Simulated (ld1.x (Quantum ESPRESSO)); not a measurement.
## Tl (Z = 81): PAW pseudisation with PBE, scalar-relativistic reference atom.

ld1.x (Quantum ESPRESSO) 7.5 was run on this input:

```
&input
   title='Tl', zed=81., rel=1, dft='PBE', iswitch=3,
   config='[Xe] 4f14 5d10 6s2 6p1',
   nld=3, rlderiv=2.85, eminld=-3.0, emaxld=5.0, deld=0.02
 /
 &inputp
   pseudotype=3, lpaw=.true., tm=.true., lloc=-1, rcloc=1.55,
   nlcc=.true., new_core_ps=.true.,
   which_augfun='BESSEL', rmatch_augfun=1.00,
   file_pseudopw='Tl.UPF', file_wfcaegen='ae.wfc', file_wfcncgen='nc.wfc', file_beta='beta', file_chi='chi', file_wfcusgen='us.wfc'
 /
6
6S  1  0   2.00   0.00  1.35  1.75  0.0
6S  1  0   0.00   1.40  1.35  1.75  0.0
6P  2  1   1.00   0.00  2.25  2.60  0.0
6P  2  1   0.00   1.15  2.25  2.60  0.0
5D  3  2  10.00   0.00  1.35  1.85  0.0
5D  3  2   0.00   0.25  1.35  1.85  0.0
 &test
   configts(1)='5d10 6s2 6p1'
 /
```

Command:

```bash
ld1.x < Tl.in > Tl.out
```

Resulting log (shortened: banner, matrices, multipoles, cross overlaps and the repeated all-electron block are left out):

```
[... start of the log left out ...]
     s(4P/4P) =  1.000000  <r> =   0.4176  <r2> =    0.1981  r(max) =   0.3889
     s(3D/3D) =  1.000000  <r> =   0.1624  <r2> =    0.0309  r(max) =   0.1327
     s(5S/5S) =  1.000000  <r> =   0.8770  <r2> =    0.8622  r(max) =   0.8030
     s(5P/5P) =  1.000000  <r> =   1.0076  <r2> =    1.1466  r(max) =   0.9099
     s(4D/4D) =  1.000000  <r> =   0.4398  <r2> =    0.2233  r(max) =   0.3938
     s(4F/4F) =  1.000000  <r> =   0.4677  <r2> =    0.2629  r(max) =   0.3563
     s(5D/5D) =  1.000000  <r> =   1.3903  <r2> =    2.2762  r(max) =   1.1113
     s(6S/6S) =  1.000000  <r> =   2.4783  <r2> =    7.0215  r(max) =   2.0762
     s(6P/6P) =  1.000000  <r> =   3.8559  <r2> =   17.6756  r(max) =   2.9097

     ------------------------ End of All-electron run ------------------------

     --------------------- Generating PAW atomic setup --------------------

      Generating local potential from pseudized AE potential:
      Matching radius rcloc =   1.5500

      Local pseudo, rcloc= 1.538 Estimated cut-off energy=    10.73 Ry

      Computing core charge for nlcc:

       r > 0.93 : true rho core
      Core charge pseudized with two Bessel functions
      Integrated core pseudo-charge :  20.14
      Wfc-us  6S rcutus= 1.743  Estimated cut-off energy=    39.38 Ry
      Wfc-us  6S rcutus= 1.743  Estimated cut-off energy=    15.78 Ry
      Wfc-us  6P rcutus= 2.600  Estimated cut-off energy=    10.84 Ry
      Wfc-us  6P rcutus= 2.600  Estimated cut-off energy=    13.27 Ry
      Wfc-us  5D rcutus= 1.832  Estimated cut-off energy=    35.15 Ry

 %%%%%%%%%%%%%%%%%%%%%%%%%%%%%%%%%%%%%%%%%%%%%%%%%%%%%%%%%%%%%%%%%%%%%%%%%%%%%%
     Error in routine find_q (1):
     problem finding q
 %%%%%%%%%%%%%%%%%%%%%%%%%%%%%%%%%%%%%%%%%%%%%%%%%%%%%%%%%%%%%%%%%%%%%%%%%%%%%%

     stopping ...
```

The run stopped because no Bessel wave vectors were found that match the logarithmic derivative at the chosen radius.

The run took about 0.15 s on one core of a shared server CPU.
